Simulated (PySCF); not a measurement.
**Removing the step error of a finite difference**

System: CH₆AlBO₄ (SMILES OB(O)[CH2][Al]([OH])[OH]), singlet, geometry from GFN2-xTB (such geometries of metal compounds can be far from the true shape), atoms displaced at random by about 0.08 Å a coordinate. Level: PySCF with HF/STO-3G, gradient. Sums are taken with unrounded values, so a last digit can differ.

Central differences of the energy along z of atom 8 gave a gradient component of 0.006047 Eh/bohr at step 0.05 and 0.004989 Eh/bohr at step 0.2 (atomic units).

Q: Extrapolate to zero step.

A: The leading error of a symmetric difference goes as h², so A(h) = A0 + c h². Then c = (0.004989 - (0.006047))/(0.2² - 0.05²) = -0.0282 (atomic units) and A0 = 0.006047 - c × 0.05² = 0.006117 Eh/bohr. The analytic value from the same program and level is 0.006119 Eh/bohr: the smaller step missed it by -0.000072, the extrapolation by -0.000002.
